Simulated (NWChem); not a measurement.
```csv
,SMILES,formula,geometry optimised at
A,FBS,BH2SF,PBE-D3(BJ)/def2-SVP
B,[Cl][InH2],InH2Cl,PBE0/def2-SVP
C,[CH3][Mg][Cl],CH3ClMg,PBE-D3(BJ)/def2-SVP
D,C[NH][In]([Cl])[Cl],CH4Cl2InN,PBE0/def2-SVP
```

Q: Rank by dipole moment, lowest first, as NWChem gives it at MN15/def2-SVP; def2 core potentials past Kr. Flexible species stand in one conformer each, which need not be the lowest.

A: A (1.64 D), C (2.08 D), B (2.79 D), D (3.10 D)
